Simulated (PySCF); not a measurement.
# Quadrupole couplings in `N#[C][W-]1234(<-[N]#[O+])(<-[N]#[O+])<-[cH]5[cH]->1[cH]->2[cH-]->3[cH]->45`, C6H5N3O2W

Geometry:
```
atom   x (Å)   y (Å)   z (Å)
  W1   0.105   0.197  -0.745
  C2   0.712  -1.068   1.197
  C3  -0.702  -1.152   1.090
  C4  -1.244   0.149   1.239
  C5  -0.156   1.054   1.437
  C6   1.050   0.301   1.413
  H7   1.409  -1.903   1.131
  H8  -1.268  -2.060   0.887
  H9  -2.301   0.409   1.209
 H10  -0.237   2.128   1.598
 H11   2.055   0.698   1.550
 N12   1.657   0.306  -1.706
 O13   2.702   0.403  -2.202
 N14  -0.629   1.594  -1.671
 O15  -1.101   2.545  -2.137
 C16  -0.783  -1.351  -1.846
 N17  -1.296  -2.250  -2.383
```

Method: field gradients with picture change at PBE0/pcSseg-1 (x2c-TZVPall-2c with s functions decontracted on W), two-component X2C with spin–orbit coupling (screened-nuclear two-electron part), gas phase, finite nuclei, PBE0-D3(BJ)/def2-SVP geometry; PySCF 2.14.0.

Quadrupole moments (barn): 17O -0.02558, 14N 0.02044.

Question: Give Vzz, the asymmetry η and eQq/h.

Answer: 
```
nucleus    atoms  Vzz (au)     η  eQq/h (MHz)
    17O  O13/O15    -1.429  0.48         8.59
    14N  N12/N14     0.576  0.29         2.76
    14N      N17    -1.008  0.02        -4.84
```

Question: What do the heavy atoms' gradients become without picture change?

Answer: 
```
atoms  with picture change  without
   W1               -1.301   -1.217
```

Vzz in au. Without picture change the untransformed operator acts on decoupled orbitals, whose amplitude near the nucleus is too large, though p and d parts of opposite sign can make the total fall.

Timing: the PySCF run behind this (17 atoms in its input) took 21 min on one thread of Arm Neoverse V2, with a peak memory of 2.7 GiB. The host was shared with other jobs, which can slow a run.
